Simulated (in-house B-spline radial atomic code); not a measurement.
Ionisation energies along the 49-electron series, configuration 1s2 2s2 2p6 3s2 3p6 3d10 4s2 4p6 4d10 4f5/2(3), as differences of self-consistent energies. Dirac energy differences include first-order Breit, QED and recoil terms. NIST's values go from ground level to ground level; the uncertainty of those that are theory runs from under 0.1 % in few-electron ions to several per cent in heavy many-electron ones. Computed with a radial B-spline atomic code at the basis-set limit: Dirac-Hartree-Fock, jj configuration that fills j = l - 1/2 first, finite nuclei.

For ions that NIST doesn't list, the configuration is carried over from the isoelectronic series.

A number in brackets counts the electrons of a j subshell.

| ion | configuration after | ionisation energy (eV) | IE/(q+1)² (eV) | -ε less Coulomb ΔSCF (eV) | Breit and QED recoil part (eV) | tabulated value (eV) | computed minus tabulated (eV) |
| --- | --- | --- | --- | --- | --- | --- | --- |
| Rn37+ | [Kr] 4d10 4f5/2(2) | 1573.1 | 1.0894 | 2.4701 | -0.30581 | 1590 | -17 |
| Fr38+ | [Kr] 4d10 4f5/2(2) | ? | ? | ? | ? | ? | ? |
| Ra39+ | [Kr] 4d10 4f5/2(2) | 1729.7 | 1.081 | 2.4931 | -0.38281 | 1750 | -20 |
| Ac40+ | [Kr] 4d10 4f5/2(2) | 1810.6 | 1.0771 | 2.5038 | -0.42454 | 1820 | -9 |
| Th41+ | [Kr] 4d10 4f5/2(2) | 1893.2 | 1.0733 | 2.5142 | -0.46854 | 1910 | -17 |
| Pa42+ | [Kr] 4d10 4f5/2(2) | 1977.6 | 1.0696 | 2.524 | -0.51474 | 1980 | -2 |
| U43+ | [Kr] 4d10 4f5/2(2) | 2063.7 | 1.066 | 2.5335 | -0.56334 | 2070 | -6 |
| Np44+ | [Kr] 4d10 4f5/2(2) | 2151.6 | 1.0625 | 2.5425 | -0.61421 | 2140 | 12 |
| Pu45+ | [Kr] 4d10 4f5/2(2) | 2241.2 | 1.0592 | 2.5513 | -0.66759 | 2230 | 11 |
| Am46+ | [Kr] 4d10 4f5/2(2) | 2332.5 | 1.0559 | 2.5596 | -0.72338 | 2320 | 13 |
| Cm47+ | [Kr] 4d10 4f5/2(2) | 2425.6 | 1.0528 | 2.5676 | -0.7816 | 2410 | 16 |
| Bk48+ | [Kr] 4d10 4f5/2(2) | ? | ? | ? | ? | ? | ? |
| Cf49+ | [Kr] 4d10 4f5/2(2) | 2616.9 | 1.0468 | 2.5827 | -0.90588 | 2580 | 37 |
| Es50+ | [Kr] 4d10 4f5/2(2) | ? | ? | ? | ? | ? | ? |
| Fm51+ | [Kr] 4d10 4f5/2(2) | 2815.2 | 1.0411 | 2.5967 | -1.0407 | 2760 | 55 |
| Md52+ | [Kr] 4d10 4f5/2(2) | 2917.0 | 1.0384 | 2.6032 | -1.1123 | 2860 | 57 |
| No53+ | [Kr] 4d10 4f5/2(2) | 3020.5 | 1.0358 | 2.6095 | -1.1866 | 2950 | 70 |
| Lr54+ | [Kr] 4d10 4f5/2(2) | 3125.7 | 1.0333 | 2.6156 | -1.2638 | 3060 | 66 |
| Rf55+ | [Kr] 4d10 4f5/2(2) | 3232.7 | 1.0308 | 2.6214 | -1.3439 | - | - |

Question: Fill in the row of Fr38+.

Answer: ionisation energy (eV): 1650.5; IE/(q+1)² (eV): 1.0851; -ε less Coulomb ΔSCF (eV): 2.4818; Breit and QED recoil part (eV): -0.34324; tabulated value (eV): 1670; computed minus tabulated (eV): -20.

Question: Fill in the row of Bk48+.

Answer: ionisation energy (eV): 2520.4; IE/(q+1)² (eV): 1.0497; -ε less Coulomb ΔSCF (eV): 2.5753; Breit and QED recoil part (eV): -0.84243; tabulated value (eV): 2490; computed minus tabulated (eV): 30.

Question: Fill in the row of Es50+.

Answer: ionisation energy (eV): 2715.2; IE/(q+1)² (eV): 1.0439; -ε less Coulomb ΔSCF (eV): 2.5899; Breit and QED recoil part (eV): -0.97195; tabulated value (eV): 2680; computed minus tabulated (eV): 35.

Run times: 38 timed runs behind this took 0.42 to 0.91 s of wall time each (median 0.63 s), on one thread (processor not recorded).
